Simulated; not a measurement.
Ionisation ladder of protactinium, from Pa LXXXIX to Pa XCI. Each ion is in the ground configuration listed by NIST, and IE = E(next ion) - E(this ion), with E = 0 for the bare nucleus. Calculated with a radial shooting solver on a logarithmic mesh with Libxc functionals: Dirac Kohn-Sham, exchange-only PBE, spin-unpolarised, spherical densities, finite nucleus; Fermi nuclear charge, rms radius 5.6995 fm.

| species | configuration | E (hartree) | IE, Delta-SCF (eV) | <r> HOMO (bohr) | IE, NIST (eV) | kind | error (eV) |
|---|---|---|---|---|---|---|---|
| Pa LXXXIX | [He] 2s1 | -10571.9249 | 32040 | 0.0552 | 31972 | theory | +68.2 |
| Pa XC | [He] | -9394.4857 | 127029 | 0.0138 | 126305 | theory | +723.8 |
| Pa XCI | 1s1 | -4726.2717 | 128608 | 0.0137 | 128507 | theory | +101.4 |

Reference values: NIST Atomic Spectra Database (exp. = measured, semi-emp. = semi-empirical, theory = theoretical value adopted there). Errors are taken from the NIST values before rounding. The ionisation energy per charge of the ion left behind rises most, in proportion, at Pa XC ([He]), from 360.00 to 1411.4 eV. Spin polarisation and multiplet splitting are left out, so open shells lie too high by an amount that depends on their filling.

Beside tabulated values, note that spin-unpolarised runs miss the spin-polarisation part of the exchange energy of open shells.

Timing: 3 timed runs behind this needed 0.01 to 0.03 s of wall time each, on one thread (processor not recorded).
